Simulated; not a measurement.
Ideal-gas functions of Br$_{3}$HSi (`Br[SiH](Br)Br`) at 600 K and 1 bar, from a frequency run at PBE0-D4/def2-TZVP.

Molar mass 268.81 g/mol, point group C3v (symmetry number 3), electronic degeneracy 1, moments of inertia 535.233, 535.241, 1035.745 u Å². Harmonic wavenumbers (cm⁻¹, unscaled): 106, 106, 166, 362, 482, 482, 765, 765, 2285.

Use S(trans) = R[1.5 ln M + 2.5 ln T − 1.1517]; rotational temperatures θ = 24.2544 K / I; S(rot) = R[ln(√π/σ · √(T³/θAθBθC)) + 1.5]; for each mode x = 1.438777 ν̃/T, S = R[x/(eˣ − 1) − ln(1 − e⁻ˣ)] and H = RT x/(eˣ − 1); 1 cm⁻¹ = 0.0119627 kJ/mol; R = 8.31446 J/(mol·K).

By hand: the entropy, in J/(mol·K).

Translation 193.2. Rotation: θ = 0.0453, 0.0453, 0.0234 K, giving 129.2. Vibration, mode by mode: 19.73, 19.73, 16.03, 9.75, 7.56, 7.56, 4.35, 4.35, 0.23, in all 89.3. Electronic 0.0. Sum 411.7 J/(mol·K).

By hand: H − E and G − E in kJ/mol, counted from the electronic energy.

Zero-point energy ½ × 5519 × 0.0119627 = 33.0; thermal vibration 24.8; translation, rotation and pV give 4 RT = 20.0. H − E = 77.8 kJ/mol, and G − E = 77.8 − 600 × 411.7/1000 = -169.2 kJ/mol.

Vibration gives 22 % of the entropy, 39.5 J/(mol·K) of it from the modes under 150 cm⁻¹: soft modes count most, and the harmonic formula is weakest for them.

Wall times of runs on this molecule (5 atoms): PBE0-D4/def2-TZVP relaxation, 20 s; PBE0-D4/def2-TZVP vibrational analysis, 90 s. They ran on 4 threads of Intel Xeon Platinum 8488C. The hosts were shared, and the program was a development build.
